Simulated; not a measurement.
`CC(=S)[SiH2]O` + `PS` → `O[SiH2]PS` + `CC=S`  (ligand exchange at the Si–C bond)

Gas-phase electronic energies from the program, PBE0-D4/def2-TZVP geometries. CBS: MP2 limit from def2 TZ/QZ plus the TZ coupled-cluster correction, frozen cores. This one scheme is used for every species. DFT in def2-TZVPP. One conformer a species, not always the lowest.

```tsv
level	ΔE (kcal/mol)
LDA (SPW92)	-2.6
PBE0-D4	-4.3
r2SCANh-D4	-3.6
CAM-B3LYP-D4	-2.8
ωB97M-V	-2.9
r2SCAN	-3.6
r2SCAN0	-3.8
MP2/def2-QZVPP	-3.1
```

Task: What does CCSD(T)/CBS give? (Estimate.)

Result: the program gave: -3.4 kcal/mol. The listed levels differ from it by 0.8, -0.9, -0.2, 0.6, 0.5, -0.2, -0.4, 0.3 kcal/mol.

Task: What do rigid-rotor, harmonic-oscillator terms from PBE0-D4/def2-TZVP frequencies (298.15 K, 1 bar) make of the CCSD(T)/CBS value? (Estimate.)

Result: the program gave: ΔZPE = +1.3 kcal/mol, ΔH = -2.1 kcal/mol, ΔS = 4 J/(mol·K), ΔG = -2.3 kcal/mol.

Largest T1 diagnostic among the species: 0.016.

Leaving LDA and LC-ωPBE aside and taking each functional with its dispersion term where it has one, the values spread over 1.4 kcal/mol, from PBE0-D4 to CAM-B3LYP-D4. LDA lies +1.7 kcal/mol from PBE without D4. At CCSD(T), def2-SVP lies +1.1 kcal/mol from the extrapolated value and def2-TZVPP +0.4 kcal/mol.

CCSD(T)/CBS has its own doubt, a few kJ/mol and more with outer-core shells, so smaller differences from it don't rank the levels.

Wall times of runs on species here (5 to 11 atoms): CCSD(T)/def2-SVP single point (4 runs), 0.35 to 3.6 s each; r2SCANh-D4/def2-TZVPP single point (4 runs), 1.9 to 6 s each; PBE0-D4/def2-TZVP relaxation (4 runs), 6 to 41 s each; PBE0-D4/def2-TZVP vibrational analysis (4 runs), 20 s to 2.3 min each. They ran on 2 to 4 threads of various Arm Neoverse and Intel Xeon processors. The hosts were shared, so the times are rough. The program was a development build.
